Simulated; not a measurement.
`C[N](C)[Zr]([Cl])([N](C)C)[N](C)C` + `[Li][OH]` → `C[N](C)[Zr]([OH])([N](C)C)[N](C)C` + `[Li][Cl]`  (redistribution)

Computed with an electronic-structure code on PBE0-D4/def2-TZVP structures; ΔE is electronic, products minus reactants. CCSD(T)/CBS adds triple-zeta CCSD(T) − MP2 to the extrapolated MP2 energy (def2 sets, frozen cores). Functionals use def2-TZVPP. Elements past krypton have def2 core potentials. For Li, Zr outer-core shells are correlated without core-valence functions, which leaves a few kJ/mol of doubt a bond. Each species was taken in one conformer, which may not be the lowest.

Is it downhill or uphill in electronic energy at CCSD(T)/CBS, and by how much? (Estimate.)

The program gave: Downhill: ΔE = -9.8 kcal/mol.

What do these levels give: BHLYP-D4, ωB97X-V, PBE, r2SCANh, LC-ωPBE, MP2/def2-TZVPP? (Best estimate.)

The program gave: BHLYP-D4 -11.1, ωB97X-V -11.3, PBE -9.2, r2SCANh -10.5, LC-ωPBE -12.0, MP2/def2-TZVPP -7.7 kcal/mol.

Largest T1 diagnostic among the species: 0.015.

In def2-TZVPP, CCSD(T) changes the Hartree–Fock value by +6.8 kcal/mol (the triples alone add +1.2 kcal/mol) and MP2 changes it by +8.9 kcal/mol. From PBE to PBE0 (25 % exact exchange), in def2-TZVPP and without D4, ΔE moves by −1.5 kcal/mol.

Wall-clock times of runs on species here (2 to 30 atoms): BHLYP-D4/def2-TZVPP single point (4 runs), 0.46 to 6.5 s each on 2 to 11 threads, plus one NVIDIA H100 GPU for 2 of the runs; CCSD(T)/def2-TZVPP single point (4 runs), 0.75 s to 2.2 min each on 2 to 11 threads, plus one NVIDIA H100 GPU for 2 of the runs. The processor was AMD EPYC 7R13. The hosts were shared, and the program was a development build.
